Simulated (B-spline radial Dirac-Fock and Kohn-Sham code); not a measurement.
**Elastic and transport cross sections of astatine for electrons**

The computed values come from an atomic code on a B-spline grid: relativistic (Dirac) partial waves in the static field of the Dirac-Fock atom with Furness-McCarthy exchange, without polarisation or absorption potentials. σ_tr1 and σ_tr2 weight the cross section with 1 − P₁ and 1 − P₂ of cos θ; "backward" is the share scattered beyond 90°.

```csv
energy (eV),σ (a₀²),σ_tr1 (a₀²),σ_tr2 (a₀²),σ/σ_tr1,backward (%)
20000,2.40,0.0658,0.116,36.5,0.73
24100,2.15,0.0500,0.0912,43.0,0.59
24300,2.14,0.0494,0.0902,43.3,0.59
25800,2.06,0.0452,0.0833,45.6,0.55
28100,1.96,0.0398,0.0744,49.2,0.50
30000,1.88,0.0361,0.0681,52.1,0.46
38900,1.61,0.0245,0.0479,65.6,0.34
50000,1.38,0.0168,0.0339,82.1,0.25
53000,1.33,0.0154,0.0313,86.5,0.24
55800,1.29,0.0142,0.0291,90.6,0.22
98400,0.918,0.00603,0.0131,152,0.11
100000,0.909,0.00588,0.0128,155,0.11
108000,?,?,?,?,?
116000,0.835,0.00470,0.0104,178,0.090
143000,0.743,0.00343,0.00770,217,0.069
157000,0.707,0.00298,0.00675,238,0.061
200000,0.625,0.00207,0.00478,302,0.044
300000,0.521,0.00113,0.00269,461,0.025
```

Question: Fill in the row for 108 keV.

Answer: σ = 0.870 a₀², σ_tr1 = 0.00523 a₀², σ_tr2 = 0.0115 a₀², σ/σ_tr1 = 166, backward 0.098 %. The ratio σ/σ_tr1 is roughly the number of elastic collisions that randomise the direction.
